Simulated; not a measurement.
Results of a calculation; reference values are marked as such.
Numerical settings for the rutherfordium ion Rf+, [Rn] 5f14 6d1 7s2. Code: a radial shooting solver on a logarithmic mesh with Libxc functionals. Model: Dirac Kohn-Sham, PBEsol, spin-unpolarised, spherical densities, finite nucleus; open shells fill j = l - 1/2 first; Fermi nuclear charge, rms radius 5.95 fm (estimated from 0.836 A^(1/3) + 0.57 fm). The defaults (mesh step 0.008 in ln r, mesh end at 40 bohr or more with all orbitals vanishing there, Anderson mixing 0.5 over 9 steps, residual threshold near 1e-9 with the energy settled to 1e-9 hartree or 1e-11 of itself, here a cap of 51 iterations) give E = -38703.911 hartree and 6d3/2 at -10.003 eV in 16 iterations. Run on one thread of a shared host, so times are rough (Arm Neoverse V1): 0.24 s of CPU time, 0.24 s wall, 16 iterations on 2398 mesh points. Changes against that run (0 stands for a change within the tolerance of the run):

setting,iterations,converged,E (mhartree),e(6d3/2) (meV),CPU (s)
mesh step in ln r 0.2,4,no,diverged,-,0.01
mesh step in ln r 0.003,16,yes,0,0,0.6
mesh step in ln r 0.08,2,no,diverged,-,0.02
mesh end (bohr) 3,15,level above zero,+2.39e+03,+1.74e+04,0.18
mesh end (bohr) 20,16,yes,0,0,0.23
residual threshold 0.1,9,yes,0,+3.23,0.17
residual threshold 1e-05,11,yes,0,-0.113,0.19
mixing 0.01,29,yes,0,0,0.42
"linear mixing, mixing 0.5",30,yes,0,0,0.36
"linear mixing, mixing 0.8",51,no,+5.23e+04,-2.11e+05,1.5
mixing history 20,20,yes,0,0,0.27
iteration cap 2,2,no,+4.06e+03,-1.17e+04,0.05

Settled on a wrong energy, with an occupied level pushed above zero by the early mesh end: mesh end (bohr) 3 (+2.39 hartree). Apart from these: no run marked as converged misses the energy by more than 1 mhartree. A mesh that ends early acts as a hard wall.
